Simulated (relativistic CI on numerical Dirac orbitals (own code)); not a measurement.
**Hs X: computed level list**

Calculated at this level of theory: Dirac-Coulomb-Breit CI, separate exchange-only KLI orbitals for each configuration, QED by a radiative potential, unscaled Slater integrals (own radial code, finite nucleus).

Configuration list (outside the closed core [Xe] 4f14): 5d¹⁰5f¹³6s²6p⁶, 5d¹⁰5f¹⁴6s²6p⁵, 5d¹⁰5f¹³6s²6p⁵6d, 5d¹⁰5f¹²6s²6p⁶6d, 5d¹⁰5f¹⁴6s6p⁶, 5d¹⁰5f¹³6s²6p⁵6f, 5d¹⁰5f¹³6s6p⁶6d, 5d¹⁰5f¹²6s²6p⁶7s, 5d¹⁰5f¹³6s²6p⁵7s, 5d¹⁰5f¹²6s²6p⁶5g, 5d¹⁰5f¹³6s²6p⁵6g, 5d¹⁰5f¹²6s²6p⁶7p, 5d¹⁰5f¹³6s²6p⁵7p, 5d¹⁰5f¹³6s6p⁶6f, 5d¹⁰5f¹²6s²6p⁶6f, 5d⁹5f¹⁴6s²6p⁶, 5d¹⁰5f¹¹6s²6p⁶6d7p, 5d¹⁰5f¹²6s²6p⁶7d, 5d¹⁰5f¹³6p⁶6d², 5d¹⁰5f¹⁴6p⁵6d², 5d¹⁰5f¹³6p⁵6d³, 5d¹⁰5f¹²6p⁶6d³, 5d¹⁰5f¹³6p⁵6d²6f. Double excitations out of closed p, d and f shells are left out; levels of such configurations are missing from the list, as are those of other unlisted configurations, and high levels can miss mixing partners. Some configurations lack a partner that the ground configuration has and come out too high, among them 5d¹⁰5f¹²6s²6p⁶7s, 5d¹⁰5f¹³6s²6p⁵7s, 5d¹⁰5f¹²6s²6p⁶5g, 5d¹⁰5f¹³6s²6p⁵6g, 5d¹⁰5f¹²6s²6p⁶7p.

The lowest level is 5d¹⁰5f¹⁴6s²6p⁵ ²P°3/2, with 100 % of that term; Hund's rules for 5d¹⁰5f¹⁴6s²6p⁵ give ²P° with J = 3/2, in agreement.

```tsv
No.	Configuration	Term	J	E (cm⁻¹)	%	Next component (%)	Landé g	jj configuration (%)
1	5d¹⁰5f¹⁴6s²6p⁵	²P°	3/2	0	100		1.333	6p3/2^3 (100)
2	5d¹⁰5f¹³6s²6p⁶	²F°	7/2	59611	100		1.141	5f7/2^7 (100)
3	5d¹⁰5f¹³6s²6p⁶	²F°	5/2	95219	100		0.855	5f5/2^5 5f7/2^8 (100)
4	5d¹⁰5f¹⁴6s²6p⁵	²P°	1/2	285672	100		0.664	6p1/2 6p3/2^4 (100)
5	5d¹⁰5f¹³6s²6p⁵6d	⁴D	7/2	386090	61	22 ⁴F	1.311	5f7/2^7 6p3/2^3 6d3/2 (96)
6	5d¹⁰5f¹³6s²6p⁵6d	²G	7/2	395761	33	27 ⁴D	1.108	5f7/2^7 6p3/2^3 6d3/2 (90)
7	5d¹⁰5f¹³6s²6p⁵6d	⁴P	5/2	396343	44	24 ⁴D	1.377	5f7/2^7 6p3/2^3 6d3/2 (91)
8	5d¹⁰5f¹³6s²6p⁵6d	⁴G	9/2	397482	38	19 ²H	1.119	5f7/2^7 6p3/2^3 6d3/2 (91)
9	5d¹⁰5f¹³6s²6p⁵6d	²P	3/2	400122	41	19 ⁴S	1.391	5f7/2^7 6p3/2^3 6d3/2 (96)
10	5d¹⁰5f¹³6s²6p⁵6d	²F	5/2	402320	28	25 ²D	1.144	5f7/2^7 6p3/2^3 6d3/2 (90)
11	5d¹⁰5f¹³6s²6p⁵6d	²H	11/2	404049	35	33 ⁴H	1.090	5f7/2^7 6p3/2^3 6d3/2 (95)
12	5d¹⁰5f¹³6s²6p⁵6d	⁴D	7/2	404891	33	21 ⁴F	1.188	5f7/2^7 6p3/2^3 6d3/2 (92)
13	5d¹⁰5f¹³6s²6p⁵6d	²I	13/2	405686	48	42 ⁴I	1.104	5f7/2^7 6p3/2^3 6d3/2 (97)
14	5d¹⁰5f¹³6s²6p⁵6d	²H	9/2	408171	27	26 ²G	1.094	5f7/2^7 6p3/2^3 6d3/2 (93)
15	5d¹⁰5f¹³6s²6p⁵6d	⁴F	9/2	410839	50	24 ⁴G	1.215	5f7/2^7 6p3/2^3 6d3/2 (92)
16	5d¹⁰5f¹³6s²6p⁵6d	²S	1/2	413564	41	31 ²P	1.528	5f7/2^7 6p3/2^3 6d3/2 (94)
17	5d¹⁰5f¹³6s²6p⁵6d	⁴G	11/2	416010	44	30 ⁴H	1.177	5f7/2^7 6p3/2^3 6d3/2 (93)
18	5d¹⁰5f¹³6s²6p⁵6d	²G	7/2	421077	43	20 ²F	1.030	5f7/2^7 6p3/2^3 6d3/2 (85)
19	5d¹⁰5f¹³6s²6p⁵6d	⁴I	15/2	422086	99	1 5d¹⁰5f¹²6s²6p⁶6d ⁴I	1.199	5f7/2^7 6p3/2^3 6d5/2 (99)
20	5d¹⁰5f¹³6s²6p⁵6d	⁴G	5/2	424964	56	17 ⁴F	0.809	5f5/2^5 5f7/2^8 6p3/2^3 6d3/2 (76)
21	5d¹⁰5f¹³6s²6p⁵6d	²D	3/2	425247	37	27 ⁴D	1.091	5f7/2^7 6p3/2^3 6d3/2 (53)
22	5d¹⁰5f¹³6s²6p⁵6d	²F	5/2	426771	44	15 ²D	1.050	5f7/2^7 6p3/2^3 6d5/2 (51)
23	5d¹⁰5f¹³6s²6p⁵6d	⁴H	13/2	427361	83	14 ²I	1.205	5f7/2^7 6p3/2^3 6d5/2 (95)
24	5d¹⁰5f¹³6s²6p⁵6d	²H	11/2	427719	50	37 ⁴G	1.152	5f7/2^7 6p3/2^3 6d5/2 (91)
25	5d¹⁰5f¹³6s²6p⁵6d	⁴F	9/2	428189	47	27 ²G	1.178	5f7/2^7 6p3/2^3 6d5/2 (91)
26	5d¹⁰5f¹³6s²6p⁵6d	⁴G	11/2	428399	55	34 ²H	1.188	5f7/2^7 6p3/2^3 6d5/2 (95)
27	5d¹⁰5f¹³6s²6p⁵6d	²F	5/2	428811	31	27 ²D	1.148	5f7/2^7 6p3/2^3 6d5/2 (58)
28	5d¹⁰5f¹³6s²6p⁵6d	⁴D	3/2	429048	29	18 ⁴P	1.188	5f5/2^5 5f7/2^8 6p3/2^3 6d3/2 (45)
29	5d¹⁰5f¹³6s²6p⁵6d	²F	7/2	429749	36	29 ⁴D	1.169	5f7/2^7 6p3/2^3 6d5/2 (90)
30	5d¹⁰5f¹³6s²6p⁵6d	²D	3/2	430561	45	28 ²P	1.045	5f7/2^7 6p3/2^3 6d5/2 (52)
31	5d¹⁰5f¹³6s²6p⁵6d	²D	5/2	431837	36	25 ²F	1.081	5f7/2^7 6p3/2^3 6d3/2 (47)
32	5d¹⁰5f¹³6s²6p⁵6d	⁴G	7/2	433282	37	28 ⁴H	0.915	5f5/2^5 5f7/2^8 6p3/2^3 6d3/2 (90)
33	5d¹⁰5f¹³6s²6p⁵6d	²P	1/2	433904	47	30 ⁴P	1.282	5f7/2^7 6p3/2^3 6d5/2 (68)
34	5d¹⁰5f¹³6s²6p⁵6d	⁴H	9/2	436935	31	25 ²G	0.969	5f5/2^5 5f7/2^8 6p3/2^3 6d3/2 (87)
35	5d¹⁰5f¹³6s²6p⁵6d	⁴G	5/2	437601	33	23 ²D	0.944	5f5/2^5 5f7/2^8 6p3/2^3 6d3/2 (86)
36	5d¹⁰5f¹³6s²6p⁵6d	²F	7/2	437646	58	13 ²G	1.136	5f7/2^7 6p3/2^3 6d5/2 (85)
37	5d¹⁰5f¹³6s²6p⁵6d	⁴F	3/2	438531	32	27 ²D	0.928	5f5/2^5 5f7/2^8 6p3/2^3 6d3/2 (69)
38	5d¹⁰5f¹³6s²6p⁵6d	²G	9/2	441076	55	21 ⁴F	1.149	5f7/2^7 6p3/2^3 6d5/2 (88)
39	5d¹⁰5f¹³6s²6p⁵6d	²P	1/2	444872	60	21 ⁴D	0.818	5f7/2^7 6p3/2^3 6d5/2 (91)
40	5d¹⁰5f¹³6s²6p⁵6d	⁴H	13/2	445685	70	27 ²I	1.185	5f7/2^7 6p3/2^3 6d5/2 (97)
41	5d¹⁰5f¹³6s²6p⁵6d	²F	7/2	446148	32	25 ⁴G	1.008	5f5/2^5 5f7/2^8 6p3/2^3 6d3/2 (94)
42	5d¹⁰5f¹³6s²6p⁵6d	²I	11/2	447886	49	31 ⁴I	0.983	5f5/2^5 5f7/2^8 6p3/2^3 6d3/2 (85)
43	5d¹⁰5f¹³6s²6p⁵6d	²H	11/2	450510	53	38 ⁴G	1.150	5f7/2^7 6p3/2^3 6d5/2 (86)
44	5d¹⁰5f¹³6s²6p⁵6d	⁴D	1/2	451742	66	18 ²P	0.510	5f5/2^5 5f7/2^8 6p3/2^3 6d3/2 (81)
45	5d¹⁰5f¹³6s²6p⁵6d	²F	7/2	452735	37	21 ⁴G	1.025	5f5/2^5 5f7/2^8 6p3/2^3 6d3/2 (85)
46	5d¹⁰5f¹³6s²6p⁵6d	²P	3/2	454658	35	32 ²D	1.123	5f7/2^7 6p3/2^3 6d5/2 (90)
47	5d¹⁰5f¹³6s²6p⁵6d	²G	9/2	454809	49	30 ⁴F	1.155	5f7/2^7 6p3/2^3 6d5/2 (88)
48	5d¹⁰5f¹³6s²6p⁵6d	²D	5/2	455287	37	22 ⁴G	0.981	5f5/2^5 5f7/2^8 6p3/2^3 6d3/2 (79)
49	5d¹⁰5f¹³6s²6p⁵6d	²D	5/2	456372	41	18 ⁴D	1.102	5f7/2^7 6p3/2^3 6d5/2 (57)
50	5d¹⁰5f¹³6s²6p⁵6d	²D	3/2	457204	23	21 ⁴D	1.122	5f5/2^5 5f7/2^8 6p3/2^3 6d5/2 (77)
51	5d¹⁰5f¹³6s²6p⁵6d	²F	7/2	457945	47	18 ⁴D	1.147	5f7/2^7 6p3/2^3 6d5/2 (83)
52	5d¹⁰5f¹³6s²6p⁵6d	⁴F	3/2	459248	29	19 ⁴D	1.077	5f5/2^5 5f7/2^8 6p3/2^3 6d3/2 (50)
53	5d¹⁰5f¹³6s²6p⁵6d	⁴H	9/2	460266	32	30 ²G	1.023	5f5/2^5 5f7/2^8 6p3/2^3 6d3/2 (74)
54	5d¹⁰5f¹³6s²6p⁵6d	²D	5/2	460266	31	23 ⁴F	1.143	5f5/2^5 5f7/2^8 6p3/2^3 6d5/2 (39)
55	5d¹⁰5f¹³6s²6p⁵6d	²P	1/2	461662	48	30 ⁴D	0.855	5f5/2^5 5f7/2^8 6p3/2^3 6d3/2 (52)
56	5d¹⁰5f¹³6s²6p⁵6d	²H	11/2	462609	38	35 ⁴H	1.113	5f5/2^5 5f7/2^8 6p3/2^3 6d5/2 (89)
57	5d¹⁰5f¹³6s²6p⁵6d	²G	9/2	462627	37	26 ⁴G	1.090	5f5/2^5 5f7/2^8 6p3/2^3 6d5/2 (77)
58	5d¹⁰5f¹³6s²6p⁵6d	²P	3/2	462668	40	24 ²D	0.991	5f5/2^5 5f7/2^8 6p3/2^3 6d3/2 (72)
59	5d¹⁰5f¹³6s²6p⁵6d	⁴F	7/2	463927	38	17 ⁴D	1.159	5f5/2^5 5f7/2^8 6p3/2^3 6d5/2 (87)
60	5d¹⁰5f¹³6s²6p⁵6d	²D	5/2	464451	26	24 ⁴D	1.200	5f5/2^5 5f7/2^8 6p3/2^3 6d5/2 (54)
61	5d¹⁰5f¹³6s²6p⁵6d	²S	1/2	467044	41	35 ²P	1.258	5f5/2^5 5f7/2^8 6p3/2^3 6d3/2 (37)
62	5d¹⁰5f¹³6s²6p⁵6d	²I	13/2	468542	60	29 ⁴I	1.099	5f5/2^5 5f7/2^8 6p3/2^3 6d5/2 (94)
63	5d¹⁰5f¹³6s²6p⁵6d	²D	3/2	469900	38	31 ²P	1.099	5f5/2^5 5f7/2^8 6p3/2^3 6d5/2 (64)
64	5d¹⁰5f¹³6s²6p⁵6d	²H	9/2	470903	33	26 ⁴G	1.059	5f5/2^5 5f7/2^8 6p3/2^3 6d5/2 (86)
65	5d¹⁰5f¹³6s²6p⁵6d	²F	5/2	475434	55	13 ⁴F	0.938	5f5/2^5 5f7/2^8 6p3/2^3 6d5/2 (85)
66	5d¹⁰5f¹²6s²6p⁶6d	⁴F	9/2	476276	51	16 ⁴G	1.228	5f7/2^6 6d3/2 (81)
67	5d¹⁰5f¹³6s²6p⁵6d	²G	9/2	478858	47	13 5d¹⁰5f¹²6s²6p⁶6d ⁴F	1.123	5f7/2^7 6p3/2^3 6d5/2 (60)
68	5d¹⁰5f¹³6s²6p⁵6d	²G	7/2	479301	49	16 ²F	0.995	5f5/2^5 5f7/2^8 6p3/2^3 6d5/2 (88)
69	5d¹⁰5f¹³6s²6p⁵6d	²D	5/2	479965	66	11 5d¹⁰5f¹²6s²6p⁶6d ²D	1.198	5f7/2^7 6p3/2^3 6d5/2 (65)
70	5d¹⁰5f¹³6s²6p⁵6d	²F	7/2	481488	44	16 5d¹⁰5f¹²6s²6p⁶6d ²F	1.106	5f7/2^7 6p3/2^3 6d5/2 (64)
```

Energies count from the lowest computed level; ° marks odd parity. Filled j subshells are mostly left out of the jj labels.

The mean weight of the leading LS term, summed over parents, in these 70 levels is 47 %, and that of the leading jj configuration (from the same eigenvectors) 80 %, so jj coupling describes them better and the LS labels are nominal.

At this charge transitions that keep the count of f electrons are usually good to a few per cent. Levels and lines within the n = 5 or 6 shells can be off by up to 10 % or somewhat more, and those that change n by about 2 %, since core polarisation is missing. Levels that differ in their count of f electrons can be misplaced by several ten thousand cm⁻¹, since the correlation energy of f electrons is missing or only estimated; rates across such gaps can be off by orders of magnitude. The computed lowest level isn't the tabulated ground level, which NIST ASD gives as 5f13 2F°7/2; for such ions that label comes from theory and may be the wrong one.

LS names give the leading component of a level, which can be under half, so a name can repeat, a term be missing and a line seem to break the LS rules.

Run time: the calculation behind this took 50 s of wall time on one thread of Intel Xeon Platinum 8375C (Ice Lake). The host was shared with other jobs, which can slow a run.
